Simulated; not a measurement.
Values are calculated unless marked as measured or tabulated.
Am2+, 93 electrons, occupied as [Rn] 5f7. Level of theory: scalar-relativistic Kohn-Sham, HCTH/407, spin-polarised, spherical densities, point nucleus; open shells are filled with parallel spins first (spin-orbit coupling, left out, can overturn this in heavy ions) (a radial shooting solver on a logarithmic mesh with Libxc functionals).

Local quantities along the radius. ELF = 1/(1 + alpha^2) is the electron localisation function; alpha = (tau - tau_W)/tau_unif compares the Pauli kinetic energy density with that of the uniform gas (summed over spins). tau is taken from the large components.

```
   r/bohr * ELF (the largest magnitude, 0.999, reaches the edge; | marks zero)
 0.001363 |                                                      *
   0.0016 |                                                      *
 0.001878 |                                                      *
 0.002186 |                                                      *
 0.002565 |                                                      *
  0.00301 |                                                      *
 0.003504 |                                                      *
 0.004112 |                                                      *
 0.004826 |                                                      *
 0.005618 |                                                     *
 0.006593 |                                                    *
 0.007737 |                                                   *
 0.009079 |                                               *
  0.01057 |                                         *
   0.0124 |                                *
  0.01456 |                       *
  0.01695 |                  *
  0.01989 |                  *
  0.02334 |                       *
  0.02717 |                              *
  0.03188 |                                     *
  0.03741 |                                        *
   0.0439 |                                       *
  0.05111 |                                 *
  0.05998 |                        *
  0.07038 |                  *
  0.08194 |                     *
  0.09616 |                              *
   0.1128 |                                     *
   0.1314 |                                     *
   0.1542 |                            *
   0.1809 |                 *
   0.2123 |                   *
   0.2471 |                              *
     0.29 |                                      *
   0.3403 |                                     *
   0.3962 |                           *
    0.465 |                *
   0.5456 |                   *
   0.6352 |                               *
   0.7454 |                                  *
   0.8748 |                              *
    1.027 |                        *
    1.195 |                       *
    1.402 |                           *
    1.646 |                               *
    1.916 |                              *
    2.248 |                       *
    2.639 |            *
    3.072 |    *
    3.605 |*
     4.23 *
    4.964 *
    5.779 *
    6.782 *
```

On this mesh the ELF has minima near r = 0.020, 0.070, 0.18, 0.46, 1.2 bohr, which separate the shells, and maxima near 0.037 (0.74), 0.11 (0.69), 0.29 (0.71), 0.75 (0.64), 1.6 (0.58).

Timing: the calculation behind this needed 0.52 s on one thread (processor not recorded).
